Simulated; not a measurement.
Results of a calculation; reference values are marked as such.
The scandium ion Sc6+, configuration [He] 2s2 2p5.75 3s2 3p3 4p0.25 (fractional occupations, a model configuration).

Code: a radial shooting solver on a logarithmic mesh with Libxc functionals. Model: scalar-relativistic Kohn-Sham, Wu-Cohen GGA, spin-polarised, spherical densities, finite nucleus; open shells are filled with parallel spins first; Fermi nuclear charge, rms radius 3.5459 fm.

Energy parts (hartree):
total: -747.83027
kinetic: 753.80500
electron-nucleus: -1715.55292
Hartree: 249.06054
exchange-correlation: -35.14290

Orbitals (lengths in bohr, moments of r in powers of bohr; r(max) is where P^2 peaks):
orbital  occ.  eigenvalue (hartree)   r(max)      <r^4>
1s up       1             -166.3011  0.04783  0.0001327
1s down     1             -166.2225  0.04782  0.0001325
2s up       1             -21.81705   0.2824    0.03332
2s down     1             -21.72444   0.2826    0.03309
2p up       3             -18.73490   0.2305    0.02681
2p down  2.75             -18.62080   0.2309    0.02667
3s up       1              -5.63574   0.8780      1.760
3s down     1              -5.39061   0.8786      1.825
3p up       3              -4.78832   0.8907      2.104
3p down     0              -4.54847   0.8925      2.218
3d up       0              -3.50833   0.8376      2.661
3d down     0              -3.29231   0.8335      2.884
4s up       0              -2.29649    2.031      35.67
4s down     0              -2.19746    2.056      37.11
4p up    0.25              -2.02192    2.161      46.66

The highest occupied level is 4p up at -55.019 eV. The configuration is held as typed, so some empty levels lie below it. Summed over all electrons, <r^2> = 8.017 bohr^2, which gives a Langevin (diamagnetic) susceptibility term of -6.35 x 10^-6 cm^3/mol. The spin density at the nucleus is -0.816 e/bohr^3 (1s -1.791, 2s 0.542, 3s 0.433). The electron density at the nucleus is 7314 e/bohr^3 (large components only). Spin moment in Bohr magnetons: 3.5. The density falls to 0.001 e/bohr^3 at r = 2.82 bohr.

Time and hardware: the run behind this took 0.11 s on one thread (processor not recorded).
